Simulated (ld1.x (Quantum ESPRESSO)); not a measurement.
# Pseudopotential generation for Ta (Z = 73): TM, PBE, scalar-relativistic.

| Property | Result |
| --- | --- |
| Element | Ta |
| Generator | ld1.x (Quantum ESPRESSO) 7.5 |
| Type | norm-conserving Troullier–Martins (Kleinman–Bylander form) |
| Functional | PBE |
| Relativity | scalar-relativistic |
| Frozen core | [Xe] 4f14 |
| Valence charge | 5 |
| Reference configuration | 5d3 6s0 6p0 (charge +2) |
| Partial waves | 6s (bound, empty): rc 1.95 bohr; 6p (bound, empty): rc 2.55 bohr; 5d (bound): rc 1.55 bohr |
| Local potential | all-electron potential smoothed inside 1.15 bohr (lloc = -1) |
| Core correction | a·sin(br)/r model core, default radius (core density twice the valence density) |

All-electron outer shells of the reference configuration (PBE, scalar-relativistic, ld1.x):

```csv
shell,level (eV),outermost node (bohr),outermost maximum (bohr)
4f,-40.27,–,0.44
6s,-18.43,1.31,2.58
5d,-18.31,0.65,1.54
6p,-12.54,1.56,3.23
```

Calculated quality:

* Cutoffs needed: 30 Ry and 35 Ry (the cutoffs (Ry, on a coarse ladder) from which the occupation-weighted sum of valence levels, in a spherical-Bessel basis at the reference potential, stays within 10 and 1 mRy of its value at 400 Ry)
* Ghost test: ghost states, extra bound levels that the all-electron valence spectrum of the same l lacks: s at -167.9 eV, p at -112.8 eV, s at -21.9 eV; a true bound ghost makes a file unfit for plane-wave use (spherical-Bessel basis up to 400 Ry, 20 bohr box)
* Configuration tests: 3 of 7 tests not solved or not reliable; not counted: 5d3 6s2 6p0 (solver errors, printed error -107 eV); 5d3 6s1 6p0 (solver errors, printed error -41.5 eV); 5d4 6s1 6p0 (solver errors, printed error -118 eV)

Generation and tests took about 3.4 s on one core of a shared server CPU.
